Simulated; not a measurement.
Basis sets compared for GeC5. The state is a singlet with charge 0. Geometry PBE-D4/def2-SVP. The program on 4 threads of Arm Neoverse V2 on a shared host; times are rough, and most runs start from earlier orbitals.

```xyz
6

Ge   -1.491    0.258    2.325
C    -0.109   -0.441    1.133
C     1.548   -0.267   -2.412
C     0.853   -0.147   -1.330
C    -0.931    0.621    0.488
C     0.131   -0.024   -0.204
```

The restricted singlet is unstable towards broken spin symmetry in Hartree–Fock (as tested in another run); at PBE-D4/def2-SVP, PBE-D4/def2-TZVP, PBE0-D4/def2-SVP, PBE0-D4/def2-TZVP this wasn't settled. Another isomer (singlet) lies 0.23 eV lower at PBE0-D4/def2-TZVP; other spin states weren't run for this one.

Binding counts from free atoms (Ge triplet, C triplet) in the same basis, without a counterpoise term.

```
           level  functions  energy (Eh)  HOMO (eV)  LUMO (eV)  binding per atom (eV)  wall time
 PBE-D4/def2-SVP        102   -2266.2868      -5.96      -5.01                   5.40      0.7 s
PBE0-D4/def2-SVP        102   -2266.3277      -7.36      -4.34                   5.12      1.1 s
```

(1) Estimate the rows for PBE-D4/def2-TZVP (with forces), PBE0-D4/def2-TZVP.

Results:

(1) 
| level | functions | energy (Eh) | HOMO (eV) | LUMO (eV) | binding per atom (eV) | wall time |
| --- | --- | --- | --- | --- | --- | --- |
| PBE-D4/def2-TZVP (with forces) | 203 | -2266.7566 | -6.19 | -5.03 | 5.33 | 1.8 s |
| PBE0-D4/def2-TZVP | 203 | -2266.7978 | -7.35 | -4.33 | 5.06 | 3.4 s |
